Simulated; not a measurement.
Reactions of `C[S][Al]([F])[SiH3]`.

Program: an electronic-structure code. Geometries: PBE0-D4/def2-TZVP. ΔE: electronic, gas phase. CCSD(T)/CBS adds triple-zeta CCSD(T) − MP2 to the extrapolated MP2 energy (def2 sets, frozen cores). This one scheme is used for every species. DFT in def2-TZVPP. Elements past krypton have def2 core potentials. For Cd, In, Mg outer-core shells are correlated without core-valence functions, which leaves a few kJ/mol of doubt a bond. One conformer a species, not always the lowest.

```csv
reaction,B2PLYP (kJ/mol)
`C[S][Al]([F])[SiH3]` + `NC(O)=S` → `OC(=S)N[SiH3]` + `C[S][AlH][F]`,-46
`C[S][Al]([F])[SiH3]` + `SS` → `[SiH3]SS` + `C[S][AlH][F]`,-48
`C[S][Al]([F])[SiH3]` + `C[Si](O)(S)Cl` → `C[Si](O)([SiH3])S` + `C[S][Al]([F])[Cl]`,-35
`C[S][Al]([F])[SiH3]` + `C[SiH3]` → `C[SiH2][Al]([F])[SiH3]` + CH₃SH,115
`C[S][Al]([F])[SiH3]` + `C=[CH][In]([Cl])[Cl]` → `C=[CH][Al]([F])[SiH3]` + `C[S][In]([Cl])[Cl]`,11
`C[S][Al]([F])[SiH3]` + `NCCN` → `CNCCN` + `[F][Al]([SiH3])[SH]`,1
`C[S][Al]([F])[SiH3]` + `[OH][Cd][F]` → `[F][Al]([F])[SiH3]` + `C[S][Cd][OH]`,-130
`C[S][Al]([F])[SiH3]` + `[F][Mg][SH]` → `C[S][Mg][F]` + `[F][Al]([SiH3])[SH]`,9
`C[S][Al]([F])[SiH3]` + `C#C[SiH](C)Cl` → `C[S][Al]([CH3])[F]` + `C#C[SiH]([SiH3])Cl`,14
`C[S][Al]([F])[SiH3]` + `[SiH3]B[SiH3]` → `C[S][AlH][F]` + `[SiH3]B([SiH3])[SiH3]`,11
```

Give the CCSD(T)/CBS values in the same order. (Estimate.)

Computed: -47, -47, -34, 115, 13, 4, -128, 12, 15, 9 kJ/mol.

Largest T1 diagnostic: 0.017, for `[OH][Cd][F]`.

Wall times of runs on species here (4 to 15 atoms): PBE0-D4/def2-TZVPP single point (28 runs), 0.35 to 15 s each; PBE0-D4/def2-TZVP vibrational analysis (20 runs), 7.5 s to 2.8 min each. They ran on 2 to 4 threads of various AMD EPYC, Arm Neoverse and Intel Xeon processors (where recorded). Some hosts were shared, and the program was a development build.
